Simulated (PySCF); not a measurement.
Isomers of C6H10FPS, from PBE0-D3(BJ)/def2-SVP geometry optimisation, gas phase in PySCF 2.14.0. One conformer each, no zero-point energy, no frequencies.

Question: Which isomer lies lower at this level?
A. `[CH3:1][CH2:2][P@@:3]1(=[S:4])[CH:5]=[C:6]([F:7])[CH2:8][CH2:9]1` with C1–C2–P3–S4 178°, C2–P3–C5–C6 102°, C5–C6–C8–C9 11°, C6–C8–C9–P3 -14°, C2–P3–C9–C8 -96°: A = 1605, B = 886.6, C = 726.0 MHz, dipole 4.68 D
B. `[CH3:1][C:2]1=[C:3]([F:4])[CH2:5][P@:6]([CH3:7])(=[S:8])[CH2:9]1` with C2–C3–C5–P6 -14°, C3–C5–P6–C7 -86°, C5–P6–C9–C2 -20°, C1–C2–C9–P6 -167°: A = 2143, B = 734.9, C = 678.1 MHz, dipole 3.80 D

Answer: B. That is `FC1=C(C)C[P@@](C1)(C)=S`, 4.6 kcal/mol below the other.

```tsv
SMILES	mapped SMILES	E (Eh)	relative (kcal/mol)	relative (kJ/mol)	dipole (D)
CC1=C(F)C[P@](C)(=S)C1	[CH3:1][C:2]1=[C:3]([F:4])[CH2:5][P@:6]([CH3:7])(=[S:8])[CH2:9]1	-1072.97177	0.0	0.0	3.80
CC[P@@]1(=S)C=C(F)CC1	[CH3:1][CH2:2][P@@:3]1(=[S:4])[CH:5]=[C:6]([F:7])[CH2:8][CH2:9]1	-1072.96441	4.6	19.3	4.68
```

Cost: of two timed runs behind this (PBE0-D3(BJ)/def2-SVP geometry optimisation; inputs of 19 atoms), the shorter took 1.7 min of wall time and the longer 2.9 min, on one thread of Arm Neoverse V1 or Arm Neoverse V2. The hosts were shared, so the times are rough.
